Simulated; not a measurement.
The same group exchange along the group O, S, Te.

Computed with an electronic-structure code on PBE0-D4/def2-TZVP structures; ΔE is electronic, products minus reactants. CBS: MP2 limit from def2 TZ/QZ plus the TZ coupled-cluster correction, frozen cores. This one scheme is used for every species. DFT in def2-TZVPP. Elements past krypton have def2 core potentials. For Ge, Te outer-core shells are correlated without core-valence functions, which leaves a few kJ/mol of doubt a bond. Scalar relativity is left out up to krypton. Each species was taken in one conformer, which may not be the lowest.

| reaction | CCSD(T)/CBS(def2) (kcal/mol) |
| --- | --- |
| `C[SiH2]O[SiH3]` + `[F][GeH3]` → `C[SiH2][GeH2][F]` + silanol | 23.4 |
| `C[SiH2]S[SiH3]` + `[F][GeH3]` → `C[SiH2][GeH2][F]` + `[SiH3]S` | 12.9 |
| `C[SiH2][Te][SiH3]` + `[F][GeH3]` → `C[SiH2][GeH2][F]` + `[SiH3][TeH]` | ? |

Question: Fill in the missing values. (Best estimate.)

Answer: The calculation gave: `C[SiH2][Te][SiH3]` + `[F][GeH3]` → `C[SiH2][GeH2][F]` + `[SiH3][TeH]`: +13.5 kcal/mol.

Largest T1 diagnostic: 0.012, for `C[SiH2][GeH2][F]`.

Wall-clock times of runs on species here (5 to 12 atoms): PBE0-D4/def2-TZVPP single point (8 runs), 1 to 6.5 s each; PBE0-D4/def2-TZVP vibrational analysis (8 runs), 22 s to 6.1 min each. They ran on 2 to 4 threads of AMD EPYC 9R45 or Arm Neoverse V2 (where recorded). Some hosts were shared, and the program was a development build.
